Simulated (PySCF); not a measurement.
Identify the unknown among the candidates.

| technique | computed result |
| --- | --- |
| Polarisability | 69.6 au [wB97X-D/def2-SVPD] |
| UV, first state | lowest singlet excitation: 7.26 eV (171 nm, f = 0.000) [TDDFT wB97X-D/def2-SVPD] |
| Rotational structure | rotational constants A, B, C: 6.908, 1.030, 0.971 GHz [GFN2-xTB] |
| Dipole | 0.65 D [wB97X-D/def2-SVPD] |
| Triplet | lowest triplet excitation (Tamm–Dancoff): 6.86 eV [TDA wB97X-D/def2-SVPD] |
| UV, strongest line | among the 8 lowest singlet transitions: S3 at 8.31 eV (149 nm, f = 0.283) [TDDFT wB97X-D/def2-SVPD] |

The electronic properties come from PySCF, for the isolated species, density fitting. Levels stand in brackets. The structure is a single GFN2-xTB conformer in the gas phase; no vibrational or solvent corrections.

**Question.** Which candidate is it?
A. `C=C(COC)C(=O)O`
B. `CO/C=C\C(C)C`
C. `COC(=O)OC1CC1`

**Answer.** C. It is `COC(=O)OC1CC1`. Numbering: `[CH3:1][O:2][C:3](=[O:4])[O:5][CH:6]1[CH2:7][CH2:8]1`. Its formula, C5H8O3, gives 2 degrees of unsaturation: 1 ring and 1 π bond in the structure found. By its constants the optimised geometry is an asymmetric top.

The others, at the same levels:
- `C=C(COC)C(=O)O` fails: its computed lowest singlet excitation is 5.15 eV (241 nm, f = 0.000) (against 7.26 eV), lowest triplet excitation (Tamm–Dancoff) is 3.81 eV (against 6.86 eV) and strongest line among the 8 lowest singlet transitions is S2 at 5.97 eV (208 nm, f = 0.138) (against S3 at 8.31 eV).
- `CO/C=C\C(C)C` fails: its computed lowest singlet excitation is 6.36 eV (195 nm, f = 0.040) (against 7.26 eV), lowest triplet excitation (Tamm–Dancoff) is 4.33 eV (against 6.86 eV) and strongest line among the 8 lowest singlet transitions is S2 at 6.73 eV (184 nm, f = 0.514) (against S3 at 8.31 eV).

Each candidate is one conformer, not necessarily the lowest. Dipoles, sizes and rotational constants follow the conformer. The torsions of the flexible species, by atom-mapped SMILES:
- `[CH3:1][O:2][C:3](=[O:4])[O:5][CH:6]1[CH2:7][CH2:8]1`: C1–O2–C3–O4 0°, O2–C3–O5–C6 -179°, C3–O5–C6–C7 148°
- `[CH2:1]=[C:2]([CH2:3][O:4][CH3:5])[C:6](=[O:7])[OH:8]`: C1–C2–C3–O4 0°, C2–C3–O4–C5 180°, C1–C2–C6–O7 0°, H–O8–C6–C2 180°
- `[CH3:1][O:2]/[CH:3]=[CH:4]\[CH:5]([CH3:6])[CH3:7]`: C1–O2–C3–C4 -173°, C3–C4–C5–C6 115°

Timing: 3 timed runs behind this (TDDFT wB97X-D/def2-SVPD; inputs of 16 to 19 atoms) took 51 to 92 s of wall time each, on one thread of Intel Xeon at 2.7 GHz (where recorded). Some hosts were shared with other jobs.
